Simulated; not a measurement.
# Nudged elastic band run: ClF₅HW

Input file:

```yaml
crystal:
  periodic: [false, false, false]
  atoms:
    - { symbol: W, position_ang: [0.0, -0.027207, -0.248399] }
    - { symbol: F, position_ang: [0.0, 0.083176, 1.572709] }
    - { symbol: F, position_ang: [1.823328, 0.018043, -0.249473] }
    - { symbol: F, position_ang: [0.0, 1.802246, -0.310583] }
    - { symbol: F, position_ang: [-1.823328, 0.018043, -0.249473] }
    - { symbol: Cl, position_ang: [0.0, -2.297816, -0.176947] }
    - { symbol: F, position_ang: [0.0, -0.047783, -2.072237] }
    - { symbol: H, position_ang: [0.0, -0.088704, 5.304403] }
magnetization:
  spin_polarized: true
  initial_magnetization: 1
basis:
  gaussian: { orbitals: def2-SVP }
hamiltonian:
  xc: hf
neb:
  order_check: false
  images: 9
  f_tol: 0.03
  max_iterations: 41
  final_atoms:
    - { symbol: W, position_ang: [-0.04568511, -0.04254195, -0.09971607] }
    - { symbol: F, position_ang: [-0.35254261, 0.03097879, 2.20679273] }
    - { symbol: F, position_ang: [1.63389185, -0.01092139, 0.65105529] }
    - { symbol: F, position_ang: [-0.00869164, 1.83867074, -0.0589783] }
    - { symbol: F, position_ang: [-1.85349157, 0.0052522, 0.08150019] }
    - { symbol: Cl, position_ang: [-0.02849315, -2.3786038, -0.04344753] }
    - { symbol: F, position_ang: [0.26507864, -0.00536662, -1.90594182] }
    - { symbol: H, position_ang: [0.38993359, 0.02253003, 2.7387355] }
  initial_path:
    images:
      - { positions_ang: [[0.0, -0.027207, -0.248399], [0.0, 0.083176, 1.572709], [1.823328, 0.018043, -0.249473], [0.0, 1.802246, -0.310583], [-1.823328, 0.018043, -0.249473], [0.0, -2.297816, -0.176947], [0.0, -0.047783, -2.072237], [0.0, -0.088704, 5.304403]] }
      - { positions_ang: [[0.0, -0.02210171, -0.19876939], [0.0, 0.06778572, 1.67811404], [1.8286624, 0.01409829, -0.19962859], [0.0, 1.81145806, -0.2499094], [-1.8286624, 0.01409829, -0.19962859], [0.0, -2.31658553, -0.13980842], [0.0, -0.03995533, -2.02783716], [0.0, -0.06879978, 4.90746751]] }
      - { positions_ang: [[0.0, -0.01699643, -0.14913977], [0.0, 0.05239543, 1.78351908], [1.8339968, 0.01015357, -0.14978417], [0.0, 1.82067013, -0.1892358], [-1.8339968, 0.01015357, -0.14978417], [0.0, -2.33535506, -0.10266985], [0.0, -0.03212766, -1.98343733], [0.0, -0.04889556, 4.51053202]] }
      - { positions_ang: [[0.0, -0.01189114, -0.09951016], [0.0, 0.03700515, 1.88892411], [1.8393312, 0.00620886, -0.09993976], [0.0, 1.82988219, -0.1285622], [-1.8393312, 0.00620886, -0.09993976], [0.0, -2.35412458, -0.06553127], [0.0, -0.02429998, -1.93903749], [0.0, -0.02899134, 4.11359653]] }
      - { positions_ang: [[0.0, -0.00678586, -0.04988055], [0.0, 0.02161486, 1.99432915], [1.8446656, 0.00226414, -0.05009535], [0.0, 1.83909425, -0.0678886], [-1.8446656, 0.00226414, -0.05009535], [0.0, -2.37289411, -0.02839269], [0.0, -0.01647231, -1.89463766], [0.0, -0.00908712, 3.71666104]] }
      - { positions_ang: [[0.0, -0.00168057, -0.00025093], [0.0, 0.00622458, 2.09973419], [1.85, -0.00168057, -0.00025093], [0.0, 1.84830632, -0.007215], [-1.85, -0.00168057, -0.00025093], [0.0, -2.39166364, 0.00874589], [0.0, -0.00864464, -1.85023782], [0.0, 0.0108171, 3.31972554]] }
      - { positions_ang: [[-0.00913702, -0.00985285, -0.02014396], [-0.07050852, 0.01117542, 2.1211459], [1.80677837, -0.00352874, 0.13001031], [-0.00173833, 1.8463792, -0.01756766], [-1.85069831, -0.00029402, 0.01609929], [-0.00569863, -2.38905167, -0.0016928], [0.05301573, -0.00798903, -1.86137862], [0.07798672, 0.01315969, 3.20352754]] }
      - { positions_ang: [[-0.01827404, -0.01802513, -0.04003699], [-0.14101705, 0.01612626, 2.1425576], [1.76355674, -0.0053769, 0.26027156], [-0.00347666, 1.84445209, -0.02792032], [-1.85139663, 0.00109254, 0.03244952], [-0.01139726, -2.3864397, -0.01213148], [0.10603146, -0.00733343, -1.87251942], [0.15597343, 0.01550227, 3.08732953]] }
      - { positions_ang: [[-0.02741107, -0.0261974, -0.05993002], [-0.21152557, 0.0210771, 2.16396931], [1.72033511, -0.00722506, 0.3905328], [-0.00521499, 1.84252497, -0.03827298], [-1.85209494, 0.00247909, 0.04879974], [-0.01709589, -2.38382774, -0.02257016], [0.15904719, -0.00667783, -1.88366022], [0.23396015, 0.01784486, 2.97113152]] }
      - { positions_ang: [[-0.03654809, -0.03436968, -0.07982304], [-0.28203409, 0.02602794, 2.18538102], [1.67711348, -0.00907322, 0.52079405], [-0.00695332, 1.84059786, -0.04862564], [-1.85279326, 0.00386565, 0.06514997], [-0.02279452, -2.38121577, -0.03300885], [0.21206292, -0.00602222, -1.89480102], [0.31194687, 0.02018745, 2.85493351]] }
      - { positions_ang: [[-0.04568511, -0.04254195, -0.09971607], [-0.35254261, 0.03097879, 2.20679273], [1.63389185, -0.01092139, 0.65105529], [-0.00869164, 1.83867074, -0.0589783], [-1.85349157, 0.0052522, 0.08150019], [-0.02849315, -2.3786038, -0.04344753], [0.26507864, -0.00536662, -1.90594182], [0.38993359, 0.02253003, 2.7387355]] }
```

Run as:

```bash
$ dft run input.yaml --threads 4 --pin off --max-ram 5120MiB --backend cpu --events-out ev --progress --plain --runs-dir out
```

Output, in part (warnings, iteration lines):

```
NEB end point (image 0): max|allowed force component| = 2.668e-2 eV/Å (the criterion of neb.relax_end_points is 1.000e-2)
NEB end point (image 10): max|allowed force component| = 2.173e-2 eV/Å (the criterion of neb.relax_end_points is 1.000e-2)
NEB iter   1: max|band force component| = 6.238e0 eV/Å  barrier→ = 1.2786 eV  barrier← = 3.9955 eV  Δτ_max = 0.2000 Å  (2627 SCF iters)
NEB iter   2: max|band force component| = 3.305e0 eV/Å  barrier→ = 1.4826 eV  barrier← = 4.1995 eV  Δτ_max = 0.1999 Å  (446 SCF iters)
NEB iter   3: max|band force component| = 8.950e-1 eV/Å  barrier→ = 2.3328 eV  barrier← = 5.0498 eV  Δτ_max = 0.1973 Å  (475 SCF iters)
NEB iter   4: max|band force component| = 4.244e0 eV/Å  barrier→ = 1.9234 eV  barrier← = 4.6404 eV  Δτ_max = 0.1042 Å  (459 SCF iters)
NEB iter   5: max|band force component| = 3.514e0 eV/Å  barrier→ = 1.2754 eV  barrier← = 3.9923 eV  Δτ_max = 0.1012 Å  (419 SCF iters)
NEB iter   6: max|band force component| = 1.604e0 eV/Å  barrier→ = 0.6211 eV  barrier← = 3.3381 eV  Δτ_max = 0.0977 Å  (415 SCF iters)
NEB iter   7: max|band force component| = 1.614e0 eV/Å  barrier→ = 0.4581 eV  barrier← = 3.1750 eV  Δτ_max = 0.0500 Å  (397 SCF iters)
NEB iter   8: max|band force component| = 1.067e0 eV/Å  barrier→ = 0.5527 eV  barrier← = 3.2697 eV  Δτ_max = 0.1004 Å  (391 SCF iters)
NEB iter   9: max|band force component| = 1.077e0 eV/Å  barrier→ = 0.4182 eV  barrier← = 3.1352 eV  Δτ_max = 0.0500 Å  (399 SCF iters)
NEB iter  10: max|band force component| = 1.235e0 eV/Å  barrier→ = 0.3828 eV  barrier← = 3.0998 eV  CI = image 5  Δτ_max = 0.1046 Å  (382 SCF iters)
NEB iter  11: max|band force component| = 3.117e0 eV/Å  barrier→ = 0.6809 eV  barrier← = 3.3978 eV  CI = image 5  Δτ_max = 0.1999 Å  (413 SCF iters)
NEB iter  12: max|band force component| = 3.597e0 eV/Å  barrier→ = 0.5754 eV  barrier← = 3.2924 eV  CI = image 5  Δτ_max = 0.0907 Å  (413 SCF iters)
NEB iter  13: max|band force component| = 5.192e0 eV/Å  barrier→ = 1.0709 eV  barrier← = 3.7879 eV  CI = image 5  Δτ_max = 0.1979 Å  (392 SCF iters)
NEB iter  14: max|band force component| = 5.571e0 eV/Å  barrier→ = 1.4420 eV  barrier← = 4.1590 eV  CI = image 5  Δτ_max = 0.1525 Å  (408 SCF iters)
NEB iter  15: max|band force component| = 6.013e0 eV/Å  barrier→ = 2.0094 eV  barrier← = 4.7263 eV  CI = image 5  Δτ_max = 0.1775 Å  (403 SCF iters)
NEB iter  16: max|band force component| = 5.585e0 eV/Å  barrier→ = 2.4885 eV  barrier← = 5.2055 eV  CI = image 5  Δτ_max = 0.2000 Å  (404 SCF iters)
NEB iter  17: max|band force component| = 5.945e0 eV/Å  barrier→ = 2.6258 eV  barrier← = 5.3427 eV  CI = image 5  Δτ_max = 0.2000 Å  (411 SCF iters)
NEB iter  18: max|band force component| = 5.300e0 eV/Å  barrier→ = 1.0378 eV  barrier← = 3.7547 eV  CI = image 5  Δτ_max = 0.1006 Å  (490 SCF iters)
NEB iter  19: max|band force component| = 5.475e0 eV/Å  barrier→ = 1.2320 eV  barrier← = 3.9490 eV  CI = image 5  Δτ_max = 0.0999 Å  (415 SCF iters)
NEB iter  20: max|band force component| = 6.061e0 eV/Å  barrier→ = 1.4578 eV  barrier← = 4.1747 eV  CI = image 5  Δτ_max = 0.1449 Å  (430 SCF iters)
NEB iter  21: max|band force component| = 4.489e0 eV/Å  barrier→ = 0.9315 eV  barrier← = 3.6484 eV  CI = image 5  Δτ_max = 0.0765 Å  (430 SCF iters)
NEB iter  22: max|band force component| = 4.170e0 eV/Å  barrier→ = 0.9514 eV  barrier← = 3.6684 eV  CI = image 5  Δτ_max = 0.1239 Å  (387 SCF iters)
NEB iter  23: max|band force component| = 4.642e0 eV/Å  barrier→ = 1.0734 eV  barrier← = 3.7903 eV  CI = image 5  Δτ_max = 0.1551 Å  (389 SCF iters)
NEB iter  24: max|band force component| = 5.027e0 eV/Å  barrier→ = 1.2485 eV  barrier← = 3.9655 eV  CI = image 5  Δτ_max = 0.1842 Å  (400 SCF iters)
NEB iter  25: max|band force component| = 5.439e0 eV/Å  barrier→ = 1.4016 eV  barrier← = 4.1185 eV  CI = image 5  Δτ_max = 0.1247 Å  (383 SCF iters)
NEB iter  26: max|band force component| = 5.297e0 eV/Å  barrier→ = 1.5736 eV  barrier← = 4.2906 eV  CI = image 5  Δτ_max = 0.0924 Å  (394 SCF iters)
NEB iter  27: max|band force component| = 5.560e0 eV/Å  barrier→ = 1.7591 eV  barrier← = 4.4760 eV  CI = image 5  Δτ_max = 0.0572 Å  (384 SCF iters)
NEB iter  28: max|band force component| = 6.000e0 eV/Å  barrier→ = 1.9547 eV  barrier← = 4.6716 eV  CI = image 5  Δτ_max = 0.0528 Å  (376 SCF iters)
NEB iter  29: max|band force component| = 6.126e0 eV/Å  barrier→ = 2.1471 eV  barrier← = 4.8640 eV  CI = image 5  Δτ_max = 0.1986 Å  (388 SCF iters)
NEB iter  30: max|band force component| = 3.625e0 eV/Å  barrier→ = 0.4546 eV  barrier← = 3.1715 eV  CI = image 4  Δτ_max = 0.1025 Å  (433 SCF iters)
NEB iter  31: max|band force component| = 1.403e0 eV/Å  barrier→ = 0.5577 eV  barrier← = 3.2747 eV  CI = image 4  Δτ_max = 0.2000 Å  (416 SCF iters)
NEB iter  32: max|band force component| = 2.555e0 eV/Å  barrier→ = 0.9065 eV  barrier← = 3.6235 eV  CI = image 4  Δτ_max = 0.1006 Å  (431 SCF iters)
NEB iter  33: max|band force component| = 3.234e0 eV/Å  barrier→ = 0.8715 eV  barrier← = 3.5885 eV  CI = image 4  Δτ_max = 0.1872 Å  (441 SCF iters)
NEB iter  34: max|band force component| = 4.761e0 eV/Å  barrier→ = 1.4182 eV  barrier← = 4.1352 eV  CI = image 4  Δτ_max = 0.1813 Å  (439 SCF iters)
NEB iter  35: max|band force component| = 5.109e0 eV/Å  barrier→ = 1.6455 eV  barrier← = 4.3624 eV  CI = image 4  Δτ_max = 0.2000 Å  (440 SCF iters)
NEB iter  36: max|band force component| = 5.049e0 eV/Å  barrier→ = 1.9849 eV  barrier← = 4.7018 eV  CI = image 4  Δτ_max = 0.2000 Å  (495 SCF iters)
NEB iter  37: max|band force component| = 4.526e0 eV/Å  barrier→ = 2.1597 eV  barrier← = 4.8766 eV  CI = image 4  Δτ_max = 0.2000 Å  (511 SCF iters)
NEB iter  38: max|band force component| = 3.935e0 eV/Å  barrier→ = 2.1063 eV  barrier← = 4.8233 eV  CI = image 4  Δτ_max = 0.2000 Å  (454 SCF iters)
NEB iter  39: max|band force component| = 3.162e0 eV/Å  barrier→ = 2.2789 eV  barrier← = 4.9959 eV  CI = image 4  Δτ_max = 0.1957 Å  (454 SCF iters)
NEB iter  40: max|band force component| = 3.888e0 eV/Å  barrier→ = 1.6317 eV  barrier← = 4.3487 eV  CI = image 4  Δτ_max = 0.1023 Å  (551 SCF iters)
NEB iter  41: max|band force component| = 4.939e0 eV/Å  barrier→ = 1.6520 eV  barrier← = 4.3690 eV  CI = image 4  Δτ_max = 0.0999 Å  (467 SCF iters)
Error: NEB band did not converge after 41 iterations: max|band force component| = 4.94e0 eV/Å (threshold 3.0e-2); raise `neb.max_iterations` in a new run, which can start from the last band evaluated (`neb.initial_path`, with `crystal.atoms` and `neb.final_atoms` set to its first and last images), …
```

It did not converge within its limit. The band didn't meet its force threshold, so its energies are provisional: the largest band force was still 4.94 eV/Å, and over the last iterations the top moved between 1.63 and 2.28 eV.

Final band (atoms are numbered from 1 in the order of the input):

```
image  path coordinate (Å)  energy (kcal/mol)  F2–H8 (Å)
    0                 0.00                0.0       3.74
    1                 0.95                0.1       3.14
    2                 1.91                5.4       2.48
    3                 2.86               14.8       2.29
    4                 3.82               38.1       1.42
    5                 4.31              -44.8       0.91
    6                 4.80              -50.4       0.91
    7                 5.30              -55.3       0.91
    8                 5.79              -58.5       0.91
    9                 6.27              -60.9       0.91
   10                 6.76              -62.7       0.91
```

The run took 28 min on 4 threads of Arm Neoverse N1, on a shared host, peak memory 0.55 GiB.
